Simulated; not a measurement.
Reaction (cleavage of the Ge–P bond): `[CH3][GeH]([SiH3])[PH2]` + HCl → `[CH3][GeH]([SiH3])[Cl]` + PH₃

Program: an electronic-structure code. Geometries: PBE0-D4/def2-TZVP. ΔE: electronic, gas phase. CBS: MP2 limit from def2 TZ/QZ plus the TZ coupled-cluster correction, frozen cores. This one scheme is used for every species. Functionals use def2-TZVPP. B3LYP here is the variant with VWN-RPA as its local correlation; programs differ in this. For Ge outer-core shells are correlated without core-valence functions, which leaves a few kJ/mol of doubt a bond. Scalar relativity is left out up to krypton. One conformer a species, not always the lowest.

| level | ΔE (kJ/mol) | difference from CCSD(T)/CBS |
| --- | --- | --- |
| r2SCAN-D4 | -51.4 | -1.9 |
| PBE0-D4 | -47.2 | 2.3 |
| B3LYP-D4 | -54.0 | -4.5 |
| ωB97X-V | -57.0 | -7.5 |
| ωB97M-V | -55.7 | -6.2 |
| B2PLYP | -56.8 | -7.3 |
| PBE | -47.6 | 1.9 |
| r2SCAN | -52.4 | -2.9 |
| B3LYP | -59.3 | -9.8 |
| HF/def2-TZVPP | -75.6 | -26.1 |
| SCS-MP2/def2-TZVPP | -55.0 | -5.5 |
| CCSD/def2-TZVPP | -52.8 | -3.3 |
| CCSD(T)/def2-TZVPP | -49.7 | -0.2 |
| MP2/def2-QZVPP | -49.7 | -0.2 |
| SCS-MP2/def2-QZVPP | -55.4 | -5.9 |
| MP2/CBS(def2) | -49.4 | 0.1 |
| CCSD(T)/CBS | -49.5 | 0 |

Largest T1 diagnostic among the species: 0.013.

The D4 term adds +5.3 kJ/mol with B3LYP and +3.1 kJ/mol with PBE0; it sums over pairs of atoms, weighted by their polarisabilities, and B3LYP, whose exchange is more repulsive, gets the larger term. In def2-TZVPP, CCSD(T) changes the Hartree–Fock value by +26.0 kJ/mol (the triples alone add +3.1 kJ/mol) and MP2 changes it by +26.0 kJ/mol.

CCSD(T)/CBS has its own doubt, a few kJ/mol and more with outer-core shells, so smaller differences from it don't rank the levels.

Wall times of runs on species here (2 to 13 atoms): B97M-V/def2-TZVPP single point (3 runs), 0.7 to 11 s each; B3LYP-D4/def2-TZVPP single point (4 runs), 0.25 to 7.5 s each; wB97M-V/def2-TZVPP single point (4 runs), 0.8 to 16 s each; CCSD(T)/def2-TZVPP single point (4 runs), 0.25 s to 4.5 min each. They ran on 2 to 4 threads of Arm Neoverse V1 or Arm Neoverse V2 (where recorded). Some hosts were shared, and the program was a development build.
